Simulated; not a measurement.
Species: Bk33+. Configuration: [Kr] 4d10 4f14 5s2 5p2 (the NIST ground configuration).

Calculated with a radial shooting solver on a logarithmic mesh with Libxc functionals: non-relativistic Kohn-Sham, LB94 model potential, spin-polarised, spherical densities, point nucleus; open shells are filled with parallel spins first (spin-orbit coupling, left out, can overturn this in heavy ions); relativity is left out, which matters for an element this heavy.

Energy parts (eV):
part                   energy
kinetic             779429.35
electron-nucleus  -1781807.67
Hartree             235651.85
(The LB94 potential has no energy functional, so no total or exchange-correlation energy is given.)

Orbitals (lengths in bohr, moments of r in powers of bohr):
orbital  occ.  eigenvalue (eV)      <r>
1s up       1        -113406.3  0.01557
1s down     1        -113406.2  0.01557
2s up       1        -20735.80  0.06501
2s down     1        -20735.42  0.06501
2p up       3        -20141.81  0.05476
2p down     3        -20141.15  0.05476
3s up       1        -6055.855   0.1609
3s down     1        -6055.416   0.1609
3p up       3        -5759.943   0.1523
3p down     3        -5759.439   0.1523
3d up       5        -5206.245   0.1316
3d down     5        -5205.838   0.1316
4s up       1        -2270.400   0.3376
4s down     1        -2270.325   0.3378
4p up       3        -2130.125   0.3354
4p down     3        -2130.069   0.3356
4d down     5        -1868.140   0.3281
4d up       5        -1868.131   0.3279
4f up       7        -1504.641   0.3070
4f down     7        -1504.604   0.3073
5s up       1        -1151.278   0.6243
5s down     1        -1150.831   0.6222
5p up       2        -1088.731   0.6341
5p down     0        -1088.101   0.6318

The highest occupied level is 5p up at -1088.7 eV. The spin density at the nucleus is -4.102 e/bohr^3 (1s -1.799, 2s 1.718, 3s 1.193, 4s 3.838, 5s -9.052). Spin moment in Bohr magnetons: 2. For comparison, the ionisation energy in NIST's Atomic Spectra Database is 1200 eV (theoretical). In exact Kohn-Sham theory the highest level is minus the ionisation energy, but local and semilocal functionals leave it too shallow, through self-interaction and a potential that decays too fast; potentials with the right tail come closer. Summed over all electrons, <r^2> = 5.986 bohr^2, which gives a Langevin (diamagnetic) susceptibility term of -4.74 x 10^-6 cm^3/mol. The density falls to 0.001 e/bohr^3 at r = 1.37 bohr. The electron density at the nucleus is 6.605e+05 e/bohr^3.

Time and hardware: the run behind this took 0.26 s on one thread (processor not recorded).
